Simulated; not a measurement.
Reactions of CH7FOSi2, SMILES `O[SiH](F)C[SiH3]`.

Calculated with an electronic-structure code (gas phase, PBE0-D4/def2-TZVP geometries, no zero-point term in ΔE). CCSD(T)/CBS is the MP2 limit (def2-TZVPP, def2-QZVPP) plus CCSD(T) − MP2 in def2-TZVPP, frozen cores. This one scheme is used for every species. DFT in def2-TZVPP. For Ge outer-core shells are correlated without core-valence functions, which leaves a few kJ/mol of doubt a bond. Scalar relativity is left out up to krypton. One conformer a species, not always the lowest.

```json
{"reaction": "`O[SiH](F)C[SiH3]` + `FB(F)Cl` → `F[SiH](Cl)C[SiH3]` + `OB(F)F`", "ωB97X-V (kJ/mol)": "-49", "CCSD/CBS(def2) (kJ/mol)": "-52", "MP2/CBS(def2) (kJ/mol)": "-51", "r2SCAN-D4 (kJ/mol)": "-50"}
{"reaction": "`O[SiH](F)C[SiH3]` + `NCS` → `NCS[SiH3]` + `C[SiH](O)F`", "ωB97X-V (kJ/mol)": "-52", "CCSD/CBS(def2) (kJ/mol)": "-52", "MP2/CBS(def2) (kJ/mol)": "-56", "r2SCAN-D4 (kJ/mol)": "-56"}
{"reaction": "`O[SiH](F)C[SiH3]` + `[NH2][GeH3]` → `O[SiH](F)[NH][GeH3]` + `C[SiH3]`", "ωB97X-V (kJ/mol)": "-74", "CCSD/CBS(def2) (kJ/mol)": "-77", "MP2/CBS(def2) (kJ/mol)": "-76", "r2SCAN-D4 (kJ/mol)": "-74"}
{"reaction": "`O[SiH](F)C[SiH3]` + `S[SiH2]Cl` → `O[SiH](F)S[SiH2]Cl` + `C[SiH3]`", "ωB97X-V (kJ/mol)": "-60", "CCSD/CBS(def2) (kJ/mol)": "-58", "MP2/CBS(def2) (kJ/mol)": "-65", "r2SCAN-D4 (kJ/mol)": "-64"}
```

Q: Give the CCSD(T)/CBS values in the same order. (Estimate.)

A: Computed: -51, -53, -75, -60 kJ/mol.

Largest T1 diagnostic: 0.012, for `OB(F)F`.

Wall-clock times of runs on species here (4 to 12 atoms): PBE0-D4/def2-TZVPP single point (12 runs), 0.7 to 6 s each on 2 to 4 threads, plus one NVIDIA H100 GPU for one of the runs; CCSD(T)/def2-QZVPP single point, 68 s on 4 threads. They ran on various AMD EPYC, Arm Neoverse and Intel Xeon processors (where recorded). Some hosts and some GPUs were shared, so the times are rough. The program was a development build.
